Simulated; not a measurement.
Job for Ga2(mu-NMe2)2(H)4 (C4H16Ga2N2), SMILES C[N](C)[GaH2].C[N](C)[GaH2] (of the two monomers; the molecule is their bridged dimer), neutral, multiplicity 1, PBE/def2-SVPD. Geometry optimised at r2SCAN-D4/def2-SVP. The isomer is the one that the SMILES or the coordinates give; other isomers of the formula were not compared.

Input:
```yaml
crystal:
  periodic: [false, false, false]
  atoms:
    - {symbol: Ga, position_ang: [1.44693832, 0.00000000, -0.10915420]}
    - {symbol: Ga, position_ang: [-1.44693832, 0.00000000, -0.10915419]}
    - {symbol: N, position_ang: [0.00000000, 1.41029343, 0.06179130]}
    - {symbol: C, position_ang: [0.00000001, 2.08027101, 1.36937382]}
    - {symbol: C, position_ang: [-0.00000001, 2.40582773, -1.01772071]}
    - {symbol: H, position_ang: [-0.89509223, 2.71797829, 1.49088151]}
    - {symbol: H, position_ang: [0.89509225, 2.71797829, 1.49088150]}
    - {symbol: H, position_ang: [0.00000001, 1.33879188, 2.18196734]}
    - {symbol: H, position_ang: [0.89316488, 3.05564629, -0.96123626]}
    - {symbol: H, position_ang: [-0.89316490, 3.05564629, -0.96123625]}
    - {symbol: H, position_ang: [-0.00000001, 1.90616096, -1.99689361]}
    - {symbol: H, position_ang: [1.97518113, 0.00000000, -1.58346513]}
    - {symbol: H, position_ang: [2.33733704, -0.00000000, 1.18042316]}
    - {symbol: N, position_ang: [0.00000000, -1.41029343, 0.06179130]}
    - {symbol: C, position_ang: [-0.00000001, -2.40582773, -1.01772071]}
    - {symbol: C, position_ang: [0.00000001, -2.08027101, 1.36937382]}
    - {symbol: H, position_ang: [-0.89316490, -3.05564628, -0.96123626]}
    - {symbol: H, position_ang: [0.89316488, -3.05564628, -0.96123627]}
    - {symbol: H, position_ang: [-0.00000001, -1.90616095, -1.99689361]}
    - {symbol: H, position_ang: [0.89509225, -2.71797830, 1.49088149]}
    - {symbol: H, position_ang: [-0.89509223, -2.71797830, 1.49088150]}
    - {symbol: H, position_ang: [0.00000001, -1.33879189, 2.18196734]}
    - {symbol: H, position_ang: [-1.97518115, 0.00000000, -1.58346511]}
    - {symbol: H, position_ang: [-2.33733703, -0.00000000, 1.18042317]}
basis:
  gaussian:
    orbitals: def2-SVPD
hamiltonian:
  xc: {name: PBE}
```

Log of the run:

```
WARN dft: RAYON_NUM_THREADS=2 ignored (pool sized by the plan → 2); use --threads N
Functional definition: PBE
integrals: 0.60 GiB planned
2880 factors; their error is unknown
mean field: 3.29 GiB planned
mean field evaluation 1: about -112082.0220 eV, gradient 9.7e1 eV
mean field evaluation 2: about -112019.3963 eV, gradient 1.9e2 eV
mean field evaluation 4: about -112101.8122 eV, gradient 1.4e1 eV
mean field evaluation 8: about -112102.1631 eV, gradient 2.5e-1 eV
mean field evaluation 16: about -112102.0345 eV, gradient 5.3e-4 eV
mean field -112102.03446153 eV, -4119.6737809732 hartree, gradient 4.5e-5 eV, S^2 0.000000; 0 other end points of the search recorded, 0 dependent functions left out
reference -112102.03453868 eV, -4119.6737838083 hartree; 58, 58 occupied and 266, 266 virtual orbitals, 2880 factors
Total energy: -112102.03453868 eV, -4119.6737838083 hartree
```

The run converged.
